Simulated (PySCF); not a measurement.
Molecule: `COC(=O)C(F)(F)F`, C3H3F3O2.

Molfile (atoms numbered from 1):
```
C3H3F3O2
     RDKit          3D

 11 10  0  0  0  0  0  0  0  0999 V2000
   -1.8297    0.1449    0.5479 C   0  0  0  0  0  0  0  0  0  0  0  0
   -0.4696    0.5280    0.3873 O   0  0  0  0  0  0  0  0  0  0  0  0
    0.3525   -0.4146   -0.0371 C   0  0  0  0  0  0  0  0  0  0  0  0
    0.0663   -1.5442   -0.3027 O   0  0  0  0  0  0  0  0  0  0  0  0
    1.7817    0.1505   -0.1350 C   0  0  0  0  0  0  0  0  0  0  0  0
    1.8124    1.2158   -0.9311 F   0  0  0  0  0  0  0  0  0  0  0  0
    2.2092    0.5177    1.0706 F   0  0  0  0  0  0  0  0  0  0  0  0
    2.6037   -0.7635   -0.6156 F   0  0  0  0  0  0  0  0  0  0  0  0
   -1.9175   -0.6544    1.2978 H   0  0  0  0  0  0  0  0  0  0  0  0
   -2.3616    1.0420    0.8818 H   0  0  0  0  0  0  0  0  0  0  0  0
   -2.2435   -0.2162   -0.4043 H   0  0  0  0  0  0  0  0  0  0  0  0
  1  2  1  0
  2  3  1  0
  3  4  2  0
  3  5  1  0
  5  6  1  0
  5  7  1  0
  5  8  1  0
  1  9  1  0
  1 10  1  0
  1 11  1  0
M  END
```

Geometry PBE0-D3(BJ)/def2-SVP throughout; GIAO in PySCF 2.14, gas phase, one conformer, non-relativistic; equivalent atoms averaged; functional PBE0.

For orientation, def2-SVP gives these shifts δ (against TMS, H2O, CFCl3 at the same level): C3 156.6, C5 117.6, C1 49.8, O4 414.6, O2 168.8, F6/F7/F8 -72.8, H9/H10/H11 3.54 ppm.

A run gave: C3 168.6, C5 124.0, C1 55.0, O4 430.5, O2 179.6, F6/F7/F8 -86.2, H9/H10/H11 3.74 ppm (shifts δ (against TMS, H2O, CFCl3 at the same level)).

**Question.** Which basis set was used in that run?
A. IGLO-III
B. aug-cc-pVDZ
C. pcSseg-2
D. def2-TZVP

**Answer.** C. C3 tells them apart best: pcSseg-2 gives 168.6, IGLO-III gives 166.9, aug-cc-pVDZ gives 159.2, def2-TZVP gives 164.3 ppm.

Wall times with 11 atoms in the input: PBE0/def2-SVP NMR shielding, 12 s; PBE0/aug-cc-pVDZ NMR shielding, 27 s; PBE0/def2-TZVP NMR shielding, 45 s; PBE0/IGLO-III NMR shielding, 49 s; PBE0/pcSseg-2 NMR shielding, 52 s. They ran on one thread (processor not recorded). Each time covers all that its run computed.
